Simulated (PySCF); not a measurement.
C5H11N3Si.
Z-matrix (Å and degrees, GFN2-xTB geometry), rows numbered from 1:
```
C 
C   1  1.5268
N   2  1.4360  1  111.32
N   3  1.3341  2  121.08  1    93.53
N   4  1.2747  3  108.84  2  -177.97
C   5  1.3566  4  109.96  3     0.05
Si  6  1.8687  5  122.27  4   179.75
C   3  1.3560  2  129.18  1   -83.88
C   8  1.4808  3  124.00  2    -2.81
H   1  1.0865  2  109.89  3  -178.68
H   1  1.0877  2  110.96  3    61.16
H   1  1.0872  2  109.84  3   -58.93
H   2  1.0940  1  110.54  3  -121.24
H   2  1.0924  1  109.88  3   118.07
H   7  1.4688  6  108.87  5  -111.41
H   7  1.4704  6  107.87  5   131.63
H   7  1.4563  6  109.36  5    10.58
H   9  1.0864  8  109.35  3  -171.45
H   9  1.0907  8  110.84  3   -51.37
H   9  1.0905  8  110.91  3    68.81
```

Probes without a nucleus sit at each ring's centroid and 1 Å off its mean plane on both sides; NICS is minus the shielding there, NICSzz its component along the normal. Level: GIAO PBE0/pcSseg-1 (PySCF, non-relativistic, gas phase) on the GFN2-xTB geometry, one conformer.

Ring bond lengths (Å), with Mayer bond orders in brackets: N3–N4 1.334 (1.17), N4–N5 1.275 (1.50), N5–C6 1.357 (1.32), C6–C8 1.386 (1.40), C8–N3 1.356 (1.07).

Give the NICS values of each ring in ppm.

```tsv
ring	type	NICS(0)	NICS(1), two faces	NICS(1)zz, two faces	rms pucker (Å)	centre to ring atoms, mean (Å)
N3–N4–N5–C6–C8	5-membered ring with 3 N; formal bonds all aromatic	-11.8	-12.8 / -13.0	-31.2 / -32.0	0.00	1.14
```

What can be read from them?

- N3–N4–N5–C6–C8: mean NICS(1)zz -31.6 ppm, shielded. The ring is flat and has no four-coordinate atom; by the NICS criterion it is aromatic.

What does the geometric index give? HOMA = 1 − mean of α(R − Ropt)² over the ring bonds, with Krygowski's 1993 parameters (CC: Ropt 1.388 Å, α 257.7 Å⁻²; CN: Ropt 1.334 Å, α 93.52 Å⁻²; NN: Ropt 1.309 Å, α 130.33 Å⁻²).

- N3–N4–N5–C6–C8: HOMA 0.93; the largest term is that of N4–N5, α(R − Ropt)² = 0.15. The geometric and the magnetic index point the same way.

Give the inner angles of the rings and the Hirshfeld charges of the ring atoms.

- N3–N4–N5–C6–C8: N3 109.7° (+0.041 e), N4 108.8° (-0.087 e), N5 110.0° (-0.144 e), C6 107.0° (-0.105 e), C8 104.5° (+0.033 e); sum 540.0° against 540° for a flat convex ring.

How shielded are the nuclei of the rings and their hydrogens (means over atoms taken as equivalent)?

| atoms | environment | σ isotropic (ppm) | principal values of the symmetric part, first atom (ppm) |
| --- | --- | --- | --- |
| N3 | pyrrole-type nitrogen | -8.4 | -162.2, 26.1, 110.9 |
| N4 | pyridine-type nitrogen | -139.4 | -375.0, -133.0, 90.0 |
| N5 | pyridine-type nitrogen | -134.2 | -384.0, -197.1, 178.5 |
| C6 | substituted aromatic carbon | 49.5 | -17.5, 46.3, 119.7 |
| C8 | substituted aromatic carbon | 41.6 | -40.9, 31.7, 133.9 |

Timing: the PBE0/pcSseg-1 NMR shielding run behind this (20 atoms in its input) took 2.5 min of wall time on one thread (processor not recorded).
